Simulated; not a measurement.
Geometry optimisation, RKS B3LYP/STO-3G.

Input:

```yaml
crystal:
  periodic: [false, false, false]
  atoms:
    - { symbol: C, position_ang: [0.158, 1.2145, -1.7584] }
    - { symbol: C, position_ang: [0.1123, 0.8525, -0.6356] }
    - { symbol: B, position_ang: [0.0915, 0.3414, 0.7963] }
    - { symbol: P, position_ang: [0.4417, -1.5298, 1.1697] }
    - { symbol: H, position_ang: [0.1058, 1.607, -2.7849] }
    - { symbol: H, position_ang: [0.0312, 1.1191, 1.705] }
    - { symbol: H, position_ang: [-0.80788, 1.21461, -0.17708] }
    - { symbol: H, position_ang: [-0.9569, -1.7026, 1.6359] }
basis:
  gaussian: { orbitals: STO-3G }
hamiltonian:
  xc: b3lyp
relax:
  f_tol: 0.02
  max_steps: 50
```

Run as:

```bash
$ dft run input.yaml --threads 1 --pin off --max-ram 2048MiB --backend cpu --events-out ev --progress --plain --runs-dir out
```

Task: Where does it end, and by what steps?

Result: The run converged. Limits of this set-up: minimal basis. After 21 steps the energy has fallen by 6.286 eV; H7 moved furthest, 2.51 Å. The start is strongly strained (largest force component 11 eV/Å), so its close contacts needn't be bonds. Parted: C2–H7. Joined: P4–H7.

| step | energy less start (eV) | largest force component (eV/Å) | accepted |
| --- | --- | --- | --- |
| 0 | 0.0000 | 10.584 | yes |
| 1 | -1.3623 | 1.514 | yes |
| 2 | -1.8804 | 2.207 | yes |
| 3 | -2.3349 | 1.798 | yes |
| 4 | -2.7968 | 1.821 | yes |
| 5 | -3.2099 | 1.682 | yes |
| 6 | -3.5923 | 1.752 | yes |
| 7 | -4.0619 | 1.437 | yes |
| 8 | -4.4875 | 1.139 | yes |
| 9 | -4.8826 | 1.165 | yes |
| 10 | -5.2180 | 1.011 | yes |
| 11 | -5.4908 | 0.828 | yes |
| 12 | -5.7348 | 0.569 | yes |
| 13 | -5.9136 | 0.681 | yes |
| 14 | -6.0508 | 0.563 | yes |
| 15 | -6.1878 | 0.310 | yes |
| 16 | -6.2335 | 1.025 | yes |
| 17 | -6.2723 | 0.396 | yes |
| 18 | -6.2732 | 0.355 | yes |
| 19 | -6.2810 | 0.351 | yes |
| 20 | -6.2855 | 0.050 | yes |
| 21 | -6.2858 | 0.012 | yes |

```xyz
8
Properties=species:S:1:pos:R:3
C 0.345 1.612 -1.858
C 0.319 1.129 -0.743
B 0.272 0.529 0.638
P -0.368 -1.188 0.950
H 0.372 2.045 -2.849
H 0.780 1.111 1.522
H -1.508 -1.173 0.131
H -1.037 -0.949 2.160
```

The run took 32 s on 1 thread of Arm Neoverse V1, with other jobs on the host, peak memory 0.11 GiB.
